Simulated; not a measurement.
All-electron atom: V10+ in [Ne] 3s1 3p1 3d1 (not the ground configuration). Calculated with a radial shooting solver on a logarithmic mesh with Libxc functionals: scalar-relativistic Kohn-Sham, r2SCAN, spin-polarised, spherical densities, finite nucleus; open shells are filled with parallel spins first; meta-GGA in the generalised Kohn-Sham scheme; Fermi nuclear charge, rms radius 3.6002 fm.

Radial electron density D(r) = 4 pi r^2 rho(r):

```
   r/bohr * D(r) (the largest magnitude, 28.7, reaches the edge; | marks zero)
 0.003852 |  *
 0.004309 |  *
 0.004819 |   *
 0.005434 |    *
 0.006078 |     *
 0.006798 |      *
 0.007604 |       *
 0.008505 |         *
 0.009589 |           *
  0.01073 |             *
    0.012 |                *
  0.01342 |                   *
  0.01513 |                      *
  0.01692 |                          *
  0.01893 |                              *
  0.02117 |                                 *
  0.02368 |                                     *
   0.0267 |                                         *
  0.02986 |                                             *
   0.0334 |                                                *
  0.03736 |                                                  *
  0.04179 |                                                   *
  0.04712 |                                                   *
   0.0527 |                                                   *
  0.05895 |                                                 *
  0.06593 |                                              *
  0.07375 |                                           *
  0.08315 |                                        *
    0.093 |                                      *
    0.104 |                                     *
   0.1164 |                                      *
   0.1301 |                                        *
   0.1467 |                                            *
   0.1641 |                                                *
   0.1836 |                                                    *
   0.2053 |                                                      *
   0.2297 |                                                      *
    0.259 |                                                   *
   0.2896 |                                              *
    0.324 |                                      *
   0.3624 |                              *
   0.4053 |                       *
    0.457 |                *
   0.5111 |            *
   0.5717 |          *
   0.6395 |         *
    0.721 |        *
   0.8064 |        *
    0.902 |      *
    1.009 |    *
    1.128 |   *
    1.272 | *
    1.423 |*
    1.592 *
     1.78 *
    1.991 *
    2.245 *
    2.511 *
    2.809 *
```

D(r) has 2 maxima, at r = 0.0456, 0.217 bohr, and minima at 0.105 bohr, inside which lie 2.14 electrons.

The calculation behind this took 0.07 s of wall time on one thread (processor not recorded).
